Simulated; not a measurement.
Harmonic frequencies (cm⁻¹) at PBE0-D4/def2-TZVP from the program: 99, 396, 576, 683, 759, 821, 833, 852, 924, 985, 1104, 1186, 1211, 1244, 2609, 2625, 2720, 2727.

Problem. Which molecule is it?
A. `[F+]1[InH2-][F+][InH2-]1`
B. `[AlH2-]1[Cl+][AlH2-][Cl+]1`
C. `[Cl][Al@H-]1[Cl+][Al@@H-]([Cl])[Cl+]1`
D. `[BH2-]1[F+][BH2-][F+]1`

Solution. D.

Wall times of runs on species here: PBE0-D4/def2-TZVP vibrational analysis (4 runs), 35 s to 3.1 min each. They ran on 4 threads of Arm Neoverse V2 or Intel Xeon Platinum 8488C (where recorded). Some shared hosts; development build.
